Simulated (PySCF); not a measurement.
## Excitation energy of Rn by level of theory

Rn [Rn] (1S) → Rn [Xe] 4f14 5d10 6s2 6p5 7s1 (3P), as a difference of total energies. All numbers are calculated (PySCF 2.14, scalar relativity by spin-free X2C-1e, in aug-cc-pVTZ-DK3 (9s8p6d3f, 84 functions)). Correlated levels: valence: [Xe] 4f14 5d10 frozen. The calculations carry no spin-orbit coupling.

| method | excitation energy (eV) |
| --- | --- |
| UHF | 7.626 |
| LDA | 7.948 |
| PBE | 7.793 |
| PBE0 | 7.953 |
| r2SCAN | 8.061 |
| PBEsol | 7.857 |
| BHandHLYP | 8.052 |
| MP2 (valence) | 7.928 |
| SCS-MP2 (valence) | 7.987 |

Task: How much does correlation contribute at MP2 (valence)?

Result: 7.928 − (7.626) = 0.302 eV, measured against UHF.

A first-order spin-orbit estimate (lowest level to lowest level, LS coupling) adds -1.080 eV.

The promoted electron is Rydberg-like, and one or two diffuse shells describe it only roughly, which tends to raise the upper state.
